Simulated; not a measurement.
The europium ion Eu3+, configuration [Xe] 4f6. Method: scalar-relativistic Kohn-Sham, PBE, spin-unpolarised, spherical densities, finite nucleus; Fermi nuclear charge, rms radius 5.1115 fm; computed with a radial shooting solver on a logarithmic mesh with Libxc functionals.

Local quantities along the radius. ELF = 1/(1 + alpha^2) is the electron localisation function; alpha = (tau - tau_W)/tau_unif compares the Pauli kinetic energy density with that of the uniform gas. tau is taken from the large components.

```
   r/bohr * ELF (the largest magnitude, 0.999, reaches the edge; | marks zero)
 0.001603 |                                                      *
 0.002104 |                                                      *
 0.002783 |                                                      *
 0.003683 |                                                      *
 0.004834 |                                                      *
 0.006396 |                                                      *
 0.008462 |                                                      *
  0.01111 |                                                     *
   0.0147 |                                                  *
  0.01945 |                                        *
  0.02552 |                        *
  0.03377 |                 *
  0.04468 |                          *
  0.05865 |                                      *
   0.0776 |                                      *
   0.1027 |                        *
   0.1348 |                   *
   0.1783 |                                  *
   0.2359 |                                       *
   0.3097 |                  *
   0.4098 |                 *
   0.5422 |                                      *
   0.7117 |                                 *
   0.9416 |                *
    1.246 |                         *
    1.635 |                                    *
    2.164 |                            *
    2.863 |      *
    3.758 *
    4.972 *
```

On this mesh the ELF has minima near r = 0.034, 0.12, 0.36, 0.94 bohr, which separate the shells, and maxima near 0.068 (0.75), 0.20 (0.73), 0.54 (0.72), 1.6 (0.68).

Timing: the calculation behind this took 0.12 s of wall time on one thread (processor not recorded).
